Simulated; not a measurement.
Spin states of TaH, started linear. Each multiplicity (1, 5, 7) was relaxed separately, from its own r2SCANh/def2-TZVP with def2 ECPs geometry; that of the singlet:

```xyz
2

Ta     0.0049    -0.0193    -0.8748
H     -0.0049     0.0193     0.8748
```

Charge 0. Energies are electronic, without zero-point terms. Runs at multiplicity 3 are not shown (unconverged, doubtful or too high), so this orders the listed states alone. The multiplicity alone is fixed; the spatial state is the one that the search reached.

Results with CCSD(T)/def2-TZVP with def2 ECPs (restricted for the singlet, unrestricted otherwise):

```tsv
state	ΔE (kcal/mol)	<S²> of the reference	point group	bonding	Hessian
singlet	18.1	0.00	C∞v	same bonds	minimum
quintet	0.0	6.01	C∞v	same bonds	minimum
septet	73.8	12.01	C∞v	separated Ta + H (closest contact Ta···H 5.4 Å)	shallow minimum of a very loose contact (lowest mode 20 cm⁻¹)
```

- singlet: Bond lengths (Å): Ta1–H2 1.768.
- quintet: Distances (Å): Ta1–H2 1.793.
- septet: Shortest distance (Å): Ta1···H2 5.36.

Frozen orbitals beyond the core potentials: 0. Spin–orbit coupling is left out, which matters for heavy atoms.
singlet: The log notes that the restricted HF determinant, a minimum among restricted ones, is lowered by spin polarisation, as is common in HF with low-lying triplets, stretched bonds or diradicals.
singlet: A triplet lies lower and the symmetry allows degenerate orbitals, so this restricted singlet may rest on one determinant of a state that needs two.
septet: Which piece holds the spin is not read from the run.
septet: Distances between the pieces and their soft modes are only loosely converged.
